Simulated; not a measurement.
The numbers below are computed, except where a source is named.
Isoelectronic series with 26 electrons, each ion in its NIST ground configuration. Level of theory: scalar-relativistic Kohn-Sham, BLYP, spin-unpolarised, spherical densities, point nucleus (a radial shooting solver on a logarithmic mesh with Libxc functionals). Total energies (hartree) and orbital eigenvalues (eV):

ion    configuration  E (hartree)         3d         3p
Fe      [Ar] 3d6 4s2  -1272.77381    -7.4014   -59.8370
Ga5+        [Ar] 3d8  -1936.58750  -101.3208  -182.6872
Kr10+       [Ar] 3d8  -2753.61649  -291.4405  -405.1729
Nb15+       [Ar] 3d8  -3725.73994  -560.9612  -708.5806
Pd20+       [Ar] 3d8  -4856.19793  -908.0164  -1091.812
Sb25+       [Ar] 3d8  -6149.07008  -1332.085  -1555.249
Ba30+       [Ar] 3d8   -7609.2719  -1833.100  -2099.831
Pm35+       [Ar] 3d8   -9242.6464  -2411.212  -2726.832
Dy40+       [Ar] 3d8  -11056.1122  -3066.715  -3437.801
Lu45+       [Ar] 3d8  -13057.8707  -3800.000  -4234.529
Os50+       [Ar] 3d8  -15257.6893  -4611.544  -5119.053
Tl55+       [Ar] 3d8  -17667.2926  -5501.892  -6093.657
Rn60+       [Ar] 3d8  -20300.9139  -6471.656  -7160.882
Pa65+       [Ar] 3d8  -23176.0916  -7521.505  -8323.541
Cm70+       [Ar] 3d8  -26314.8624  -8652.159  -9584.733
Md75+       [Ar] 3d8  -29745.6217  -9864.380  -10947.85
Sg80+       [Ar] 3d8  -33506.1825  -11158.96  -12416.60

Timing: 17 timed runs behind this took 0.1 to 0.12 s of wall time each (median 0.11 s), on one thread (processor not recorded).
